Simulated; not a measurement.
Reaction (ligand exchange at a B–C bond): `CBC=S` + `[SH][GeH3]` → `CB[S][GeH3]` + `C=S`

Isolated molecules relaxed with PBE0-D4/def2-TZVP; ΔE leaves out vibrations. CBS: MP2 limit from def2 TZ/QZ plus the TZ coupled-cluster correction, frozen cores. This one scheme is used for every species. DFT in def2-TZVPP. For Ge outer-core shells are correlated without core-valence functions, which leaves a few kJ/mol of doubt a bond. Scalar relativity is left out up to krypton. Each species was taken in one conformer, which may not be the lowest.

```json
{"level": "PBE-D4", "ΔE (kcal/mol)": "-14.5"}
{"level": "r2SCAN-D4", "ΔE (kcal/mol)": "-15.0"}
{"level": "SCS-MP2/def2-TZVPP", "ΔE (kcal/mol)": "-18.4"}
{"level": "MP2/def2-QZVPP", "ΔE (kcal/mol)": "-17.7"}
{"level": "SCS-MP2/def2-QZVPP", "ΔE (kcal/mol)": "-18.2"}
{"level": "HF/CBS(def2)", "ΔE (kcal/mol)": "-19.0"}
{"level": "MP2/CBS(def2)", "ΔE (kcal/mol)": "-17.7"}
{"level": "CCSD/CBS(def2)", "ΔE (kcal/mol)": "-18.0"}
```

Question: What does CCSD(T)/CBS give? (Best estimate.)

Answer: The calculation gave: -17.6 kcal/mol. The listed levels differ from it by 3.1, 2.6, -0.8, -0.1, -0.6, -1.4, -0.1, -0.4 kcal/mol.

Largest T1 diagnostic among the species: 0.019.

In def2-TZVPP, CCSD(T) changes the Hartree–Fock value by +1.5 kcal/mol (the triples alone add +0.4 kcal/mol) and MP2 changes it by +1.4 kcal/mol. From PBE to PBE0 (25 % exact exchange), in def2-TZVPP and without D4, ΔE moves by −1.3 kcal/mol.

CCSD(T)/CBS has its own doubt, a few kJ/mol and more with outer-core shells, so smaller differences from it don't rank the levels.

Wall times of runs on species here (4 to 11 atoms): PBE-D4/def2-TZVPP single point (4 runs), 0.7 to 2.4 s each on 2 to 4 threads; r2SCAN-D4/def2-TZVPP single point (4 runs), 1.4 to 4.7 s each on 2 to 4 threads; CCSD(T)/def2-QZVPP single point, 19 s on 2 threads; CCSD(T)/def2-TZVPP single point (4 runs), 1.8 to 82 s each on 2 to 4 threads. They ran on various Arm Neoverse and Intel Xeon processors (where recorded). Some hosts were shared with other jobs. The program was a development build.
